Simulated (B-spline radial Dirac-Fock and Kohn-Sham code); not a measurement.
# Auger decay of the 4f7/2 hole in Bk⁷⁺

System: the Bk⁷⁺ ion, 1s2 2s2 2p6 3s2 3p6 3d10 4s2 4p6 4d10 4f14 5s2 5p6 5d10 5f4 6s2 6p6.

Input file task.json (cfg lists n, l and occupation; rrms is the nuclear radius in fm):

```json
{"items": [{
  "Z": 97,
  "q": 7,
  "cfg": [[1, 0, 2], [2, 0, 2], [2, 1, 6], [3, 0, 2], [3, 1, 6], [3, 2, 10], [4, 0, 2], [4, 1, 6], [4, 2, 10], [4, 3, 14], [5, 0, 2], [5, 1, 6], [5, 2, 10], [5, 3, 4], [6, 0, 2], [6, 1, 6]],
  "A": 247,
  "rrms": 5.8153,
  "do": ["binding", "quiet", "decay"],
  "holes": ["K", "L1", "L2", "L3", "M1", "M2", "M3", "M4", "M5", "N1", "N2", "N3", "N4", "N5", "N6", "N7"]
}]}
```

Run with: `python xray_run.py task.json out`

Method: a relativistic independent-particle model: LDA orbitals of the hole state, radiative multipoles to third order, Auger rates from the Coulomb interaction with a continuum orbital, Dirac-Fock energies. Computed with an atomic code on a B-spline grid. Kinetic energies are configuration averages from the vacuum level; the two-hole energies are estimated from single-hole states.

```tsv
transition	kinetic energy (eV)	width (meV)	share (%)
N7-O2O7	41.84	24.0	9.5
N7-O3P1	73.58	5.21	2.1
N7-O4O4	98.71	1.05	0.4
N7-O3P2	103.0	1.95	0.8
N7-O4O5	110.8	11.7	4.6
N7-O3O6	119.4	5.43	2.1
N7-O3O7	121.5	43.2	17.1
N7-O3P3	122.2	4.92	1.9
N7-O5O5	123.5	7.08	2.8
N7-O5P1	204.3	0.996	0.4
N7-O4P2	221.7	0.794	0.3
N7-O5P2	233.7	1.31	0.5
N7-O4O6	239.0	0.862	0.3
N7-O4O7	240.2	38.0	15.0
N7-O4P3	240.5	2.48	1.0
N7-O5O6	250.6	3.93	1.6
N7-O5P3	252.8	5.36	2.1
N7-O5O7	253.1	51.1	20.2
N7-O7P1	332.1	5.33	2.1
N7-O7P2	361.4	4.95	2.0
N7-O6O7	378.9	10.2	4.0
N7-O7P3	380.3	8.45	3.3
N7-O7O7	380.8	10.8	4.3
```

The listed channels hold 98 % of the non-radiative rate. Summed by principal shells, of 0.253 eV in all: NOO 82.1 %, NOP 17.6 %, NPP 0.3 %.
